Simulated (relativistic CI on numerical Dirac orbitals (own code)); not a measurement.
Forbidden transitions in Lr101+

Computed by Dirac-Coulomb-Breit CI, KLI orbitals optimised for each configuration, a model potential for QED, unscaled Slater integrals (own radial code, finite nucleus).

CI space: 1s², 1s2s, 1s2p, 1s3s, 1s3p, 1s3d, 1s4s, 1s4p, 1s4d, 1s4f, 1s5s, 1s5p, 1s5d, 1s5f, 1s5g, 1s6s, 1s6p, 1s6d, 2s². Levels of other configurations are missing.

| λ vac (nm) | Lower | Upper | Type | A (s⁻¹) | E lower (eV) | E upper (eV) |
| --- | --- | --- | --- | --- | --- | --- |
| 0.00746 | 1s² ¹S0 [1] | 1s6d ¹D2 [59] | E2 | 9.11e+13 | 0 | 166108 |
| 0.00747 | 1s² ¹S0 [1] | 1s6d ³D2 [55] | E2 | 8.13e+13 | 0 | 166039 |
| 0.00754 | 1s² ¹S0 [1] | 1s5d ¹D2 [43] | E2 | 1.49e+14 | 0 | 164338 |
| 0.00755 | 1s² ¹S0 [1] | 1s5d ³D2 [37] | E2 | 1.35e+14 | 0 | 164218 |
| 0.00755 | 1s² ¹S0 [1] | 1s5p ³P°2 [36] | M2 | 4.45e+13 | 0 | 164217 |
| 0.00770 | 1s² ¹S0 [1] | 1s4d ¹D2 [29] | E2 | 2.59e+14 | 0 | 161088 |
| 0.00771 | 1s² ¹S0 [1] | 1s4d ³D2 [23] | E2 | 2.38e+14 | 0 | 160855 |
| 0.00771 | 1s² ¹S0 [1] | 1s4p ³P°2 [22] | M2 | 8.57e+13 | 0 | 160853 |
| 0.00775 | 1s² ¹S0 [1] | 1s4s ³S1 [18] | M1 | 8.05e+13 | 0 | 159885 |
| 0.00804 | 1s² ¹S0 [1] | 1s3d ¹D2 [17] | E2 | 4.48e+14 | 0 | 154145 |
| 0.00807 | 1s² ¹S0 [1] | 1s3d ³D2 [13] | E2 | 4.24e+14 | 0 | 153600 |
| 0.00807 | 1s² ¹S0 [1] | 1s3p ³P°2 [12] | M2 | 1.94e+14 | 0 | 153594 |
| 0.00820 | 1s² ¹S0 [1] | 1s3s ³S1 [8] | M1 | 1.79e+14 | 0 | 151258 |
| 0.00930 | 1s² ¹S0 [1] | 1s2p ³P°2 [6] | M2 | 5.38e+14 | 0 | 133385 |
| 0.00988 | 1s² ¹S0 [1] | 1s2s ³S1 [2] | M1 | 4.46e+14 | 0 | 125523 |
| 0.03205 | 1s2p ³P°1 [3] | 1s5f ³F°3 [40] | E2 | 3.43e+13 | 125651 | 164336 |
| 0.03499 | 1s2p ³P°1 [3] | 1s4f ³F°3 [26] | E2 | 4.82e+13 | 125651 | 161085 |
| 0.03999 | 1s2p ³P°2 [6] | 1s5f ³F°4 [45] | E2 | 4.13e+13 | 133385 | 164391 |
| 0.04459 | 1s2p ³P°2 [6] | 1s4f ³F°4 [30] | E2 | 6.09e+13 | 133385 | 161192 |
| 0.04470 | 1s2p ¹P°1 [7] | 1s4f ¹F°3 [31] | E2 | 5.21e+13 | 133457 | 161194 |

Terms are leading LS components. Brackets give the number of a level in order of energy, since labels repeat. The list gives strong lines, with weight on those to low levels, among the lowest 59 of 60 levels, so that lines to higher ones, which can be the strongest, are missing. Levels whose partners in the same complex of configurations lie outside the list can be far off, and so can their lines. Rates are taken at the computed energies, electric ones in the length gauge.

At this charge energies of transitions that change n are usually good to better than 1 %, and those within a shell (Δn = 0) to a few per cent.

LS names give the leading component of a level, which can be under half, so a name can repeat, a term be missing and a line seem to break the LS rules.

A run of the calculation behind this needed 1.5 s on one thread (processor not recorded).
